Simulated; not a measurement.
The seaborgium ion Sg+, 105 electrons, occupied as [Hg] 5f14 6p5 6d4 7s2 (not the ground configuration). Calculated with a radial shooting solver on a logarithmic mesh with Libxc functionals: Dirac Kohn-Sham, PBE, spin-unpolarised, spherical densities, finite nucleus; open shells are shared between the two j in proportion to 2j + 1; Fermi nuclear charge, rms radius 5.97 fm (estimated from 0.836 A^(1/3) + 0.57 fm).

Normalised radial functions P(r) = r R(r) (large component), r in bohr:

```
   r/bohr * 5f7/2 (the largest magnitude, 1.13, reaches the edge; | marks zero)
 0.001648                             *
 0.002251                             *
 0.003076                             *
 0.004202                             *
  0.00574                             *
 0.007842                             *
  0.01071                             *
  0.01464                             *
  0.01999                             *
  0.02732                             *
  0.03732                             |*
  0.05098                             | *
  0.06965                             |   *
  0.09515                             |       *
     0.13                             |           *
   0.1776                             |              *
   0.2426                             |           *
   0.3315                             |*
   0.4528             *               |
   0.6186  *                          |
   0.8451  *                          |
    1.155           *                 |
    1.577                    *        |
    2.155                         *   |
    2.944                            *|
    4.022                             *
    5.494                             *
    7.506                             *
```

5f7/2: eigenvalue -39.617 eV, 1 radial node at r = 0.335 bohr, <r> = 0.870 bohr, 90 % of the charge inside 1.34 bohr.

Cost: the calculation behind this needed 0.21 s on one thread (processor not recorded).
